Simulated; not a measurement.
# Molecular dynamics of CH₅Cl₂Ga

Input:

```yaml
crystal:
  periodic: [false, false, false]
  atoms:
    - { symbol: Ga, position_ang: [-0.094153, -0.388941, 0.096442] }
    - { symbol: C, position_ang: [-0.034603, -0.026301, 2.192018] }
    - { symbol: H, position_ang: [-1.025703, 0.397423, 2.411069] }
    - { symbol: H, position_ang: [0.195573, -0.750005, 2.99678] }
    - { symbol: H, position_ang: [0.75279, 0.742153, 2.242732] }
    - { symbol: Cl, position_ang: [1.680498, 0.288157, -0.890583] }
    - { symbol: Cl, position_ang: [-2.040897, -0.033301, -0.717907] }
    - { symbol: H, position_ang: [0.077283, -2.04803, 0.582364] }
    - { symbol: H, position_ang: [0.058911, -1.340256, 1.441587] }
basis:
  gaussian: { orbitals: def2-SVP }
hamiltonian:
  xc: r2scan
md:
  timestep: 0.5
  n_steps: 200
  ensemble: nve
  temperature: 100.0
  initial_velocities: maxwell_boltzmann
  seed: 9056
```

Launched with:

```bash
$ dft run input.yaml --threads 4 --pin off --max-ram 5120MiB --backend cpu --events-out ev --progress --plain --runs-dir out
```

It starts at the highest image of a converged band. Of that band: Beside the main top the profile has a ripple of under 15 meV (maxima at images 1, 5), which may be a very shallow well or noise. Neighbouring images differ by up to 1.4 eV, so the band resolves the path poorly. A vibrational analysis at the climbing image gives one clearly imaginary mode, 1497i cm⁻¹: a first-order saddle point.

Output, in part (one step line in 3, the closing report, with atoms numbered from 0):

```
md step     0: t =     0.00 fs  T =   100.0 K  F+E_penalty+E_count = -78525.08905798 eV  E_kin = 0.090482 eV  conserved = -78524.99857598 eV  (28 SCF iters)
md step     3: t =     1.50 fs  T =    92.1 K  F+E_penalty+E_count = -78525.08184570 eV  E_kin = 0.083350 eV  conserved = -78524.99849542 eV  (32 SCF iters)
md step     6: t =     3.00 fs  T =    80.2 K  F+E_penalty+E_count = -78525.07094581 eV  E_kin = 0.072591 eV  conserved = -78524.99835465 eV  (30 SCF iters)
md step     9: t =     4.50 fs  T =    85.2 K  F+E_penalty+E_count = -78525.07537137 eV  E_kin = 0.077092 eV  conserved = -78524.99827944 eV  (29 SCF iters)
md step    12: t =     6.00 fs  T =   120.5 K  F+E_penalty+E_count = -78525.10729654 eV  E_kin = 0.109066 eV  conserved = -78524.99823016 eV  (30 SCF iters)
md step    15: t =     7.50 fs  T =   196.5 K  F+E_penalty+E_count = -78525.17603729 eV  E_kin = 0.177834 eV  conserved = -78524.99820325 eV  (29 SCF iters)
md step    18: t =     9.00 fs  T =   320.6 K  F+E_penalty+E_count = -78525.28838477 eV  E_kin = 0.290043 eV  conserved = -78524.99834202 eV  (29 SCF iters)
md step    21: t =    10.50 fs  T =   484.6 K  F+E_penalty+E_count = -78525.43693976 eV  E_kin = 0.438509 eV  conserved = -78524.99843066 eV  (29 SCF iters)
md step    24: t =    12.00 fs  T =   686.6 K  F+E_penalty+E_count = -78525.61977705 eV  E_kin = 0.621246 eV  conserved = -78524.99853117 eV  (28 SCF iters)
md step    27: t =    13.50 fs  T =   907.9 K  F+E_penalty+E_count = -78525.82042207 eV  E_kin = 0.821455 eV  conserved = -78524.99896747 eV  (30 SCF iters)
md step    30: t =    15.00 fs  T =  1093.7 K  F+E_penalty+E_count = -78525.98843238 eV  E_kin = 0.989568 eV  conserved = -78524.99886423 eV  (31 SCF iters)
md step    33: t =    16.50 fs  T =  1244.1 K  F+E_penalty+E_count = -78526.12458904 eV  E_kin = 1.125718 eV  conserved = -78524.99887066 eV  (30 SCF iters)
md step    36: t =    18.00 fs  T =  1353.6 K  F+E_penalty+E_count = -78526.22375356 eV  E_kin = 1.224720 eV  conserved = -78524.99903390 eV  (31 SCF iters)
md step    39: t =    19.50 fs  T =  1411.8 K  F+E_penalty+E_count = -78526.27599339 eV  E_kin = 1.277453 eV  conserved = -78524.99854034 eV  (31 SCF iters)
md step    42: t =    21.00 fs  T =  1464.6 K  F+E_penalty+E_count = -78526.32409820 eV  E_kin = 1.325226 eV  conserved = -78524.99887268 eV  (31 SCF iters)
md step    45: t =    22.50 fs  T =  1484.2 K  F+E_penalty+E_count = -78526.34158395 eV  E_kin = 1.342941 eV  conserved = -78524.99864253 eV  (31 SCF iters)
md step    48: t =    24.00 fs  T =  1491.0 K  F+E_penalty+E_count = -78526.34749178 eV  E_kin = 1.349048 eV  conserved = -78524.99844381 eV  (31 SCF iters)
md step    51: t =    25.50 fs  T =  1506.9 K  F+E_penalty+E_count = -78526.36226584 eV  E_kin = 1.363491 eV  conserved = -78524.99877462 eV  (31 SCF iters)
md step    54: t =    27.00 fs  T =  1502.8 K  F+E_penalty+E_count = -78526.35815140 eV  E_kin = 1.359760 eV  conserved = -78524.99839107 eV  (31 SCF iters)
md step    57: t =    28.50 fs  T =  1510.9 K  F+E_penalty+E_count = -78526.36581190 eV  E_kin = 1.367119 eV  conserved = -78524.99869253 eV  (30 SCF iters)
md step    60: t =    30.00 fs  T =  1507.6 K  F+E_penalty+E_count = -78526.36271479 eV  E_kin = 1.364141 eV  conserved = -78524.99857405 eV  (32 SCF iters)
md step    63: t =    31.50 fs  T =  1502.3 K  F+E_penalty+E_count = -78526.35770413 eV  E_kin = 1.359267 eV  conserved = -78524.99843744 eV  (32 SCF iters)
md step    66: t =    33.00 fs  T =  1508.5 K  F+E_penalty+E_count = -78526.36371529 eV  E_kin = 1.364922 eV  conserved = -78524.99879307 eV  (32 SCF iters)
md step    69: t =    34.50 fs  T =  1493.9 K  F+E_penalty+E_count = -78526.35005692 eV  E_kin = 1.351701 eV  conserved = -78524.99835560 eV  (31 SCF iters)
md step    72: t =    36.00 fs  T =  1497.8 K  F+E_penalty+E_count = -78526.35386912 eV  E_kin = 1.355238 eV  conserved = -78524.99863145 eV  (30 SCF iters)
md step    75: t =    37.50 fs  T =  1499.2 K  F+E_penalty+E_count = -78526.35510617 eV  E_kin = 1.356527 eV  conserved = -78524.99857917 eV  (31 SCF iters)
md step    78: t =    39.00 fs  T =  1501.7 K  F+E_penalty+E_count = -78526.35709691 eV  E_kin = 1.358741 eV  conserved = -78524.99835579 eV  (30 SCF iters)
md step    81: t =    40.50 fs  T =  1527.4 K  F+E_penalty+E_count = -78526.38075287 eV  E_kin = 1.382008 eV  conserved = -78524.99874526 eV  (31 SCF iters)
md step    84: t =    42.00 fs  T =  1538.5 K  F+E_penalty+E_count = -78526.39048827 eV  E_kin = 1.392072 eV  conserved = -78524.99841666 eV  (31 SCF iters)
md step    87: t =    43.50 fs  T =  1560.9 K  F+E_penalty+E_count = -78526.41101901 eV  E_kin = 1.412356 eV  conserved = -78524.99866349 eV  (32 SCF iters)
md step    90: t =    45.00 fs  T =  1574.5 K  F+E_penalty+E_count = -78526.42329659 eV  E_kin = 1.424677 eV  conserved = -78524.99861928 eV  (32 SCF iters)
md step    93: t =    46.50 fs  T =  1582.9 K  F+E_penalty+E_count = -78526.43059054 eV  E_kin = 1.432205 eV  conserved = -78524.99838576 eV  (32 SCF iters)
md step    96: t =    48.00 fs  T =  1609.3 K  F+E_penalty+E_count = -78526.45487930 eV  E_kin = 1.456108 eV  conserved = -78524.99877175 eV  (31 SCF iters)
md step    99: t =    49.50 fs  T =  1617.0 K  F+E_penalty+E_count = -78526.46149292 eV  E_kin = 1.463090 eV  conserved = -78524.99840322 eV  (31 SCF iters)
md step   102: t =    51.00 fs  T =  1637.9 K  F+E_penalty+E_count = -78526.48061299 eV  E_kin = 1.482006 eV  conserved = -78524.99860744 eV  (31 SCF iters)
md step   105: t =    52.50 fs  T =  1655.4 K  F+E_penalty+E_count = -78526.49651118 eV  E_kin = 1.497865 eV  conserved = -78524.99864590 eV  (32 SCF iters)
md step   108: t =    54.00 fs  T =  1663.3 K  F+E_penalty+E_count = -78526.50340198 eV  E_kin = 1.504997 eV  conserved = -78524.99840489 eV  (32 SCF iters)
md step   111: t =    55.50 fs  T =  1684.2 K  F+E_penalty+E_count = -78526.52271005 eV  E_kin = 1.523925 eV  conserved = -78524.99878483 eV  (31 SCF iters)
md step   114: t =    57.00 fs  T =  1682.0 K  F+E_penalty+E_count = -78526.52040294 eV  E_kin = 1.521950 eV  conserved = -78524.99845270 eV  (31 SCF iters)
md step   117: t =    58.50 fs  T =  1686.3 K  F+E_penalty+E_count = -78526.52439601 eV  E_kin = 1.525762 eV  conserved = -78524.99863407 eV  (31 SCF iters)
md step   120: t =    60.00 fs  T =  1682.9 K  F+E_penalty+E_count = -78526.52138465 eV  E_kin = 1.522696 eV  conserved = -78524.99868861 eV  (31 SCF iters)
md step   123: t =    61.50 fs  T =  1665.4 K  F+E_penalty+E_count = -78526.50533822 eV  E_kin = 1.506914 eV  conserved = -78524.99842395 eV  (31 SCF iters)
md step   126: t =    63.00 fs  T =  1658.7 K  F+E_penalty+E_count = -78526.49967265 eV  E_kin = 1.500848 eV  conserved = -78524.99882446 eV  (31 SCF iters)
md step   129: t =    64.50 fs  T =  1623.2 K  F+E_penalty+E_count = -78526.46720987 eV  E_kin = 1.468709 eV  conserved = -78524.99850063 eV  (31 SCF iters)
md step   132: t =    66.00 fs  T =  1588.4 K  F+E_penalty+E_count = -78526.43581096 eV  E_kin = 1.437228 eV  conserved = -78524.99858281 eV  (31 SCF iters)
md step   135: t =    67.50 fs  T =  1552.5 K  F+E_penalty+E_count = -78526.40331958 eV  E_kin = 1.404710 eV  conserved = -78524.99860948 eV  (31 SCF iters)
md step   138: t =    69.00 fs  T =  1516.3 K  F+E_penalty+E_count = -78526.37022666 eV  E_kin = 1.371950 eV  conserved = -78524.99827631 eV  (31 SCF iters)
md step   141: t =    70.50 fs  T =  1515.1 K  F+E_penalty+E_count = -78526.36950410 eV  E_kin = 1.370874 eV  conserved = -78524.99863040 eV  (31 SCF iters)
md step   144: t =    72.00 fs  T =  1515.7 K  F+E_penalty+E_count = -78526.36977902 eV  E_kin = 1.371424 eV  conserved = -78524.99835516 eV  (32 SCF iters)
md step   147: t =    73.50 fs  T =  1541.5 K  F+E_penalty+E_count = -78526.39327847 eV  E_kin = 1.394783 eV  conserved = -78524.99849497 eV  (32 SCF iters)
md step   150: t =    75.00 fs  T =  1579.0 K  F+E_penalty+E_count = -78526.42731749 eV  E_kin = 1.428673 eV  conserved = -78524.99864475 eV  (32 SCF iters)
md step   153: t =    76.50 fs  T =  1611.2 K  F+E_penalty+E_count = -78526.45620859 eV  E_kin = 1.457844 eV  conserved = -78524.99836467 eV  (32 SCF iters)
md step   156: t =    78.00 fs  T =  1663.9 K  F+E_penalty+E_count = -78526.50431392 eV  E_kin = 1.505557 eV  conserved = -78524.99875672 eV  (30 SCF iters)
md step   159: t =    79.50 fs  T =  1698.4 K  F+E_penalty+E_count = -78526.53522046 eV  E_kin = 1.536722 eV  conserved = -78524.99849848 eV  (32 SCF iters)
md step   162: t =    81.00 fs  T =  1737.7 K  F+E_penalty+E_count = -78526.57083111 eV  E_kin = 1.572266 eV  conserved = -78524.99856513 eV  (31 SCF iters)
md step   165: t =    82.50 fs  T =  1775.9 K  F+E_penalty+E_count = -78526.60566246 eV  E_kin = 1.606898 eV  conserved = -78524.99876417 eV  (31 SCF iters)
md step   168: t =    84.00 fs  T =  1791.3 K  F+E_penalty+E_count = -78526.61933916 eV  E_kin = 1.620822 eV  conserved = -78524.99851693 eV  (31 SCF iters)
md step   171: t =    85.50 fs  T =  1804.8 K  F+E_penalty+E_count = -78526.63188751 eV  E_kin = 1.632985 eV  conserved = -78524.99890270 eV  (30 SCF iters)
md step   174: t =    87.00 fs  T =  1777.5 K  F+E_penalty+E_count = -78526.60702490 eV  E_kin = 1.608356 eV  conserved = -78524.99866908 eV  (31 SCF iters)
md step   177: t =    88.50 fs  T =  1731.6 K  F+E_penalty+E_count = -78526.56548128 eV  E_kin = 1.566794 eV  conserved = -78524.99868760 eV  (31 SCF iters)
md step   180: t =    90.00 fs  T =  1667.8 K  F+E_penalty+E_count = -78526.50785928 eV  E_kin = 1.509062 eV  conserved = -78524.99879690 eV  (31 SCF iters)
md step   183: t =    91.50 fs  T =  1580.6 K  F+E_penalty+E_count = -78526.42845328 eV  E_kin = 1.430115 eV  conserved = -78524.99833857 eV  (32 SCF iters)
md step   186: t =    93.00 fs  T =  1520.4 K  F+E_penalty+E_count = -78526.37428201 eV  E_kin = 1.375671 eV  conserved = -78524.99861109 eV  (32 SCF iters)
md step   189: t =    94.50 fs  T =  1465.0 K  F+E_penalty+E_count = -78526.32399981 eV  E_kin = 1.325596 eV  conserved = -78524.99840338 eV  (32 SCF iters)
md step   192: t =    96.00 fs  T =  1435.3 K  F+E_penalty+E_count = -78526.29709137 eV  E_kin = 1.298702 eV  conserved = -78524.99838955 eV  (32 SCF iters)
md step   195: t =    97.50 fs  T =  1432.0 K  F+E_penalty+E_count = -78526.29431260 eV  E_kin = 1.295681 eV  conserved = -78524.99863195 eV  (32 SCF iters)
md step   198: t =    99.00 fs  T =  1430.6 K  F+E_penalty+E_count = -78526.29280963 eV  E_kin = 1.294464 eV  conserved = -78524.99834513 eV  (32 SCF iters)
md step   200: t =   100.00 fs  T =  1446.5 K  F+E_penalty+E_count = -78526.30734986 eV  E_kin = 1.308813 eV  conserved = -78524.99853665 eV  (30 SCF iters)
Total energy: -78526.30736482 eV, -2885.7885686141 hartree
Atom 0 at    -0.123425     0.159618     0.337555 Å, force    -0.515431    -1.116117    -2.762185 eV/Å
Atom 1 at    -0.002085    -0.098289     2.141248 Å, force     0.017766     0.973206     2.096563 eV/Å
Atom 2 at    -1.019241    -0.262219     2.532123 Å, force     0.267125    -0.163833     0.238560 eV/Å
Atom 3 at     0.739805    -0.847279     2.455273 Å, force    -0.202662    -0.113414    -0.178194 eV/Å
Atom 4 at     0.363176     0.884530     2.510497 Å, force    -0.142753    -0.284012     0.341482 eV/Å
Atom 5 at     1.503455    -0.012834    -1.023966 Å, force     0.579936     0.320600    -0.149101 eV/Å
Atom 6 at    -1.857891    -0.292827    -0.906776 Å, force    -0.003979     0.383550     0.412931 eV/Å
Atom 7 at     0.656848    -9.698745    -1.190106 Å, force     0.071943    -0.606252    -0.148329 eV/Å
Atom 8 at     0.745842   -10.448250    -1.372851 Å, force    -0.071945     0.606272     0.148274 eV/Å
Dipole moment:     0.058861     0.219841     0.743933 e Å
```

The run went to its last step. The conserved energy stayed within 0.053 meV per atom of its start (net change 0.0043 meV per atom), so the integration is sound. The kinetic energy rose, since the run started high on the potential surface and went downhill. It ends in pieces (CH3Cl2Ga + H2), so much of that is their flight and rotation, not heat. A run of 0.1 ps of so small a system gives no equilibrium averages. The orbitals stay closed-shell, which can raise the energy where a bond breaks towards radicals; this wasn't checked here.

Between its relaxed ends the band would form Ga1–H8, C2–H9 and break Ga1–C2, H8–H9. These pairs go: Ga1–H8 1.74 → 10.01 Å, C2–H9 1.52 → 10.96 Å, Ga1–C2 2.13 → 1.83 Å, H8–H9 1.11 → 0.78 Å. In the last frame they stand as before the step (other bonds may differ from the relaxed reactants and products). Also parted: Ga1–H9 1.65 → 10.78 Å. It ends as CH3Cl2Ga + H2. Pairs count as bonded within 1.25 times the sum of covalent radii (0.12 Å more for H–H).

Last frame:

```xyz
9
Properties=species:S:1:pos:R:3
Ga -0.123 0.160 0.338
C -0.002 -0.098 2.141
H -1.019 -0.262 2.532
H 0.740 -0.847 2.455
H 0.363 0.884 2.510
Cl 1.504 -0.013 -1.024
Cl -1.858 -0.293 -0.907
H 0.657 -9.699 -1.190
H 0.746 -10.448 -1.373
```

Time of the run: 8.7 min on 4 threads of Arm Neoverse V1, with other jobs on the host, peak memory 0.18 GiB.
